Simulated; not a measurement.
`C/C(O)=C(\C)Cl` + `[AlH2][CH2][GeH3]` → `[CH3][AlH][CH2][GeH3]` + `C/C(O)=C/Cl`  (formal exchange of groups at a C–C bond)

Computed with an electronic-structure code on PBE0-D4/def2-TZVP structures; ΔE is electronic, products minus reactants. CCSD(T)/CBS is the MP2 limit (def2-TZVPP, def2-QZVPP) plus CCSD(T) − MP2 in def2-TZVPP, frozen cores. Double bonds are as drawn, so ΔE can hold a change between cis and trans. DFT in def2-TZVPP. For Ge outer-core shells are correlated without core-valence functions, which leaves a few kJ/mol of doubt a bond. Scalar relativity is left out up to krypton. One conformer a species, not always the lowest.

`C/C(O)=C(\C)Cl`:

Z-matrix (Å, degrees):
```
C
C 1 1.487
H 1 1.086 2 112.7
H 1 1.093 2 109.5 3 -121.3
H 1 1.093 2 109.5 3 121.3
O 2 1.351 1 111.2 3 180.0
C 2 1.338 1 125.6 3 -0.0
H 6 0.968 2 108.1 1 180.0
C 7 1.484 2 129.2 1 0.0
Cl 7 1.751 2 117.0 1 180.0
H 9 1.094 7 111.0 2 -120.3
H 9 1.089 7 111.2 2 0.1
H 9 1.094 7 111.0 2 120.4
```

`[AlH2][CH2][GeH3]`:

Z-matrix (Å, degrees):
```
C
Ge 1 1.959
Al 1 1.944 2 113.5
H 1 1.094 2 106.5 3 -122.3
H 1 1.094 2 106.5 3 122.4
H 2 1.540 1 111.3 3 179.7
H 2 1.541 1 110.3 3 59.2
H 2 1.541 1 110.2 3 -59.9
H 3 1.588 1 120.0 2 89.1
H 3 1.588 1 120.0 2 -89.5
```

`[CH3][AlH][CH2][GeH3]`:

```xyz
13

C    -1.690   -1.563   -0.347
Al   -0.269   -0.493   -1.149
C     1.283    0.058   -0.106
Ge    0.918    1.614    1.023
H    -1.915   -2.446   -0.954
H    -1.456   -1.898    0.666
H    -2.619   -0.984   -0.297
H    -0.391   -0.010   -2.661
H     2.127    0.320   -0.751
H     1.605   -0.742    0.569
H    -0.186    1.278    2.046
H     2.171    2.071    1.794
H     0.421    2.796    0.166
```

`C/C(O)=C/Cl`:

Cartesian coordinates in Å:
```
C -0.594 -0.453 1.114
C 0.172 0.168 0.004
O 1.064 1.084 0.425
C -0.009 -0.152 -1.277
Cl 0.920 0.614 -2.518
H -1.136 0.315 1.671
H 0.090 -0.945 1.811
H -1.304 -1.187 0.736
H 1.520 1.441 -0.350
H -0.722 -0.885 -1.617
```

Is it downhill or uphill in electronic energy at CCSD(T)/CBS, and by how much? (Best estimate.)

The calculation gave: Downhill: ΔE = -35.7 kJ/mol.

What do these levels give: r2SCAN-D4, PBE, HF/def2-TZVPP, CCSD/def2-TZVPP, CCSD(T)/def2-TZVPP, HF/CBS(def2)? (An estimate is asked.)

The program gave: r2SCAN-D4 -39.3, PBE -38.7, HF/def2-TZVPP -37.0, CCSD/def2-TZVPP -36.0, CCSD(T)/def2-TZVPP -35.0, HF/CBS(def2) -37.2 kJ/mol.

Largest T1 diagnostic among the species: 0.012.

The D4 term adds +4.2 kJ/mol with B3LYP and +2.1 kJ/mol with PBE0; it sums over pairs of atoms, weighted by their polarisabilities, and B3LYP, whose exchange is more repulsive, gets the larger term.

B3LYP here is the variant with VWN-RPA as its local correlation; programs differ in this.

Wall-clock times of runs on species here (10 to 13 atoms): PBE0-D4/def2-TZVPP single point (4 runs), 1.9 to 4.6 s each on 2 to 4 threads, plus one NVIDIA H100 GPU for one of the runs; PBE0-D4/def2-TZVP relaxation (4 runs), 12 to 62 s each on 2 to 4 threads, plus one NVIDIA H100 GPU for one of the runs; MP2/def2-QZVPP single point (4 runs), 9 to 34 s each on 2 to 4 threads, plus one NVIDIA H100 GPU for one of the runs; PBE0-D4/def2-TZVP vibrational analysis (2 runs), 89 to 99 s each on 4 threads. They ran on various AMD EPYC, Arm Neoverse and Intel Xeon processors (where recorded). Some hosts and some GPUs were shared, so the times are rough. The program was a development build.
